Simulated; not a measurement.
Dispersion coefficients C6 (hartree bohr^6) between ground-configuration atoms and ions, from the Casimir-Polder integral (3/pi) of alpha_A(iw) alpha_B(iw). All-electron calculation, scalar-relativistic Kohn-Sham, LB94 model potential, spin-polarised, spherical densities, finite nucleus; open shells are filled with parallel spins first (spin-orbit coupling, left out, can overturn this in heavy ions); Fermi nuclear charge, rms radius of each element as measured or else 0.836 A^(1/3) + 0.57 fm. Program: a radial shooting solver on a logarithmic mesh with Libxc functionals. Response by self-consistent Sternheimer equations with the Hartree and adiabatic LDA kernel, the relativistic mass of each level held fixed and spin-orbit coupling left out. For heavy and open-shell atoms this level of theory can miss by tens of per cent.

C6        N   Md3+    Ga+     Cl    Mn+    Cr+     K
N     24.33
Md3+  30.11  44.49
Ga+   39.97  47.77  67.11
Cl    47.86  57.92  78.98  94.37
Mn+   48.80  56.09  83.55  96.77  106.8
Cr+   30.22  38.21  50.00  59.28  61.63  37.98
K     151.6  150.3  277.1  304.6  388.0  198.8  1955

Static polarisabilities (bohr^3): N ([He] 2s2 2p3) 7.369, Md3+ ([Rn] 5f12) 6.380, Ga+ ([Ar] 3d10 4s2) 14.39, Cl ([Ne] 3s2 3p5) 14.94, Mn+ ([Ar] 3d5 4s1) 22.47, Cr+ ([Ar] 3d5) 10.28, K ([Ar] 4s1) 181.0. The combination rule 2 Ca Cb / ((alpha_b/alpha_a) Ca + (alpha_a/alpha_b) Cb) gives 58.12 for Md3+-Cl, against 57.92 from the integral.

Timing: 7 timed runs behind this took 0.2 to 1.8 s of wall time each (median 0.5 s), on one thread (processor not recorded).
